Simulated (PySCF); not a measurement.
Isomers of C5H13NOSi2, mass 159.054 u with the commonest isotopes. The calculation used PBE0/pcSseg-1 in PySCF (dipole) on a GFN2-xTB geometry, gas phase. One conformer each, none proved a minimum here; rigid rotors.

Question: Order these by rotational constant A, smallest first.
A. `[CH:1]#[C:2][Si@:3]([NH2:4])([SiH3:5])[CH2:6][CH2:7][O:8][CH3:9]` with C2–Si3–N4–H -74° and 65°, C2–Si3–C6–C7 68°, Si3–C6–C7–O8 52°, C6–C7–O8–C9 -174°
B. `[CH3:1][Si@@H:2]([SiH3:3])[CH2:4][O:5][CH2:6][CH2:7][C:8]#[N:9]` with C1–Si2–C4–O5 -158°, Si2–C4–O5–C6 169°, C4–O5–C6–C7 76°, O5–C6–C7–C8 176°
C. `[CH2:1]=[N:2][C:3]1([O:4][CH2:5][SiH3:6])[CH2:7][SiH2:8][CH2:9]1` with C1–N2–C3–O4 164°, N2–C3–O4–C5 52°, C3–O4–C5–Si6 -51°
D. `[CH2:1]=[CH:2][CH2:3][CH2:4][C:5](=[O:6])[Si@H:7]([NH2:8])[SiH3:9]` with C1–C2–C3–C4 -119°, C2–C3–C4–C5 68°, C3–C4–C5–O6 54°, C4–C5–Si7–N8 -159°, C5–Si7–N8–H -16° and -160°
E. `[SiH3:1][CH2:2][C@H:3]1[CH:4]=[CH:5][O:6][SiH2:7][NH:8][CH2:9]1` with Si1–C2–C3–C4 62°, C2–C3–C4–C5 -158°, C4–C5–O6–Si7 -42°, C5–O6–Si7–N8 2°, O6–Si7–N8–C9 50°
F. `[CH2:1]=[C:2]([SiH2:3][NH2:4])[C:5](=[O:6])[CH2:7][CH2:8][SiH3:9]` with C1–C2–Si3–N4 13°, C2–Si3–N4–H 53° and -170°, C1–C2–C5–O6 155°, C2–C5–C7–C8 -157°, C5–C7–C8–Si9 -43°
G. `[O:1]=[CH:2][C@@H:3]1[CH2:4][SiH2:5][C@H:6]([NH:7][SiH3:8])[CH2:9]1` with O1–C2–C3–C4 21°, Si5–C6–N7–Si8 103°, C2–C3–C4–Si5 -73°, C3–C4–Si5–C6 -22°, C4–Si5–C6–N7 119°, Si5–C6–C9–C3 29°
H. `[H]/[N:6]=[CH:5]/[C:4]([CH2:3][O:2][CH3:1])=[CH:7]\[SiH2:8][SiH3:9]` with C1–O2–C3–C4 180°, O2–C3–C4–C5 179°, C3–C4–C5–N6 1°, C4–C7–Si8–Si9 -61°

Answer: A (1275 MHz), D (1373 MHz), H (1727 MHz), G (1888 MHz), E (2238 MHz), C (2333 MHz), B (2406 MHz), F (2607 MHz).

Question: Order these by rotational constant B, largest first.
A. `[CH3:1][SiH2:2][NH:3][C:4](=[O:5])[CH2:6]/[CH:7]=[CH:8]\[SiH3:9]` with C1–Si2–N3–C4 66°, Si2–N3–C4–O5 1°, N3–C4–C6–C7 73°, C4–C6–C7–C8 -106°
B. `[CH2:1]=[CH:2][CH2:3][CH2:4][C:5](=[O:6])[Si@H:7]([NH2:8])[SiH3:9]` with C1–C2–C3–C4 -119°, C2–C3–C4–C5 68°, C3–C4–C5–O6 54°, C4–C5–Si7–N8 -159°, C5–Si7–N8–H -16° and -160°
C. `[SiH3:1][CH2:2][C@H:3]1[CH:4]=[CH:5][O:6][SiH2:7][NH:8][CH2:9]1` with Si1–C2–C3–C4 62°, C2–C3–C4–C5 -158°, C4–C5–O6–Si7 -42°, C5–O6–Si7–N8 2°, O6–Si7–N8–C9 50°
D. `[O:1]=[CH:2][C@@H:3]1[CH2:4][SiH2:5][C@H:6]([NH:7][SiH3:8])[CH2:9]1` with O1–C2–C3–C4 21°, Si5–C6–N7–Si8 103°, C2–C3–C4–Si5 -73°, C3–C4–Si5–C6 -22°, C4–Si5–C6–N7 119°, Si5–C6–C9–C3 29°
E. `[H]/[N:6]=[CH:5]/[C:4]([CH2:3][O:2][CH3:1])=[CH:7]\[SiH2:8][SiH3:9]` with C1–O2–C3–C4 180°, O2–C3–C4–C5 179°, C3–C4–C5–N6 1°, C4–C7–Si8–Si9 -61°
F. `[CH3:1][Si@@H:2]([SiH3:3])[CH2:4][O:5][CH2:6][CH2:7][C:8]#[N:9]` with C1–Si2–C4–O5 -158°, Si2–C4–O5–C6 169°, C4–O5–C6–C7 76°, O5–C6–C7–C8 176°

Answer: B (855.7 MHz), D (798.3 MHz), C (682.6 MHz), A (574.5 MHz), E (539.6 MHz), F (417.5 MHz).

Question: Order these by radius of gyration √(Σ m r²/M), smallest first.
A. `[H]/[N:6]=[CH:5]/[C:4]([CH2:3][O:2][CH3:1])=[CH:7]\[SiH2:8][SiH3:9]` with C1–O2–C3–C4 180°, O2–C3–C4–C5 179°, C3–C4–C5–N6 1°, C4–C7–Si8–Si9 -61°
B. `[SiH3:1][CH2:2][C@H:3]1[CH:4]=[CH:5][O:6][SiH2:7][NH:8][CH2:9]1` with Si1–C2–C3–C4 62°, C2–C3–C4–C5 -158°, C4–C5–O6–Si7 -42°, C5–O6–Si7–N8 2°, O6–Si7–N8–C9 50°
C. `[O:1]=[CH:2][C@@H:3]1[CH2:4][SiH2:5][C@H:6]([NH:7][SiH3:8])[CH2:9]1` with O1–C2–C3–C4 21°, Si5–C6–N7–Si8 103°, C2–C3–C4–Si5 -73°, C3–C4–Si5–C6 -22°, C4–Si5–C6–N7 119°, Si5–C6–C9–C3 29°
D. `[CH3:1][Si@@H:2]([SiH3:3])[CH2:4][O:5][CH2:6][CH2:7][C:8]#[N:9]` with C1–Si2–C4–O5 -158°, Si2–C4–O5–C6 169°, C4–O5–C6–C7 76°, O5–C6–C7–C8 176°
E. `[CH2:1]=[CH:2][CH2:3][CH2:4][C:5](=[O:6])[Si@H:7]([NH2:8])[SiH3:9]` with C1–C2–C3–C4 -119°, C2–C3–C4–C5 68°, C3–C4–C5–O6 54°, C4–C5–Si7–N8 -159°, C5–Si7–N8–H -16° and -160°
F. `[CH3:1][SiH2:2][NH:3][C:4](=[O:5])[CH2:6]/[CH:7]=[CH:8]\[SiH3:9]` with C1–Si2–N3–C4 66°, Si2–N3–C4–O5 1°, N3–C4–C6–C7 73°, C4–C6–C7–C8 -106°
G. `[CH:1]#[C:2][Si@:3]([NH2:4])([SiH3:5])[CH2:6][CH2:7][O:8][CH3:9]` with C2–Si3–N4–H -74° and 65°, C2–Si3–C6–C7 68°, Si3–C6–C7–O8 52°, C6–C7–O8–C9 -174°

Answer: C (2.237 Å), G (2.279 Å), E (2.348 Å), B (2.391 Å), F (2.592 Å), A (2.707 Å), D (2.956 Å).

```csv
SMILES,point group,Ia (u·Å²),Ib (u·Å²),Ic (u·Å²),κ,μa (D),μb (D),μc (D)
O=C[C@@H]1C[SiH2][C@H](N[SiH3])C1,C1,267.64,633.04,690.87,-0.88,1.60,0.22,2.09
C=CCCC(=O)[Si@H](N)[SiH3],C1,368.10,590.57,795.74,-0.40,0.04,0.82,0.86
C=NC1(OC[SiH3])C[SiH2]C1,C1,216.62,642.43,732.33,-0.88,3.04,1.45,0.53
[H]/N=C/C(=C\[SiH2][SiH3])COC,C1,292.57,936.63,1102.41,-0.87,0.08,0.46,0.01
C[SiH2]NC(=O)C/C=C\[SiH3],C1,271.54,879.63,985.44,-0.91,1.85,1.68,0.57
[SiH3]C[C@H]1C=CO[SiH2]NC1,C1,225.85,740.40,852.74,-0.89,0.10,2.10,0.54
C=C([SiH2]N)C(=O)CC[SiH3],C1,193.88,887.47,1033.18,-0.92,3.23,3.23,1.12
C#C[Si@](N)([SiH3])CCOC,C1,396.44,588.17,667.07,-0.61,0.19,1.99,0.38
C[Si@@H]([SiH3])COCCC#N,C1,210.06,1210.35,1359.26,-0.96,3.33,1.99,0.35
```

Cost: 9 timed runs behind this (PBE0/pcSseg-1 NMR shielding; inputs of 22 atoms) took 59 s to 2 min of wall time each (median 1.8 min), on one thread of Arm Neoverse N1 or Arm Neoverse V1. The hosts were shared with other jobs, which can slow a run.
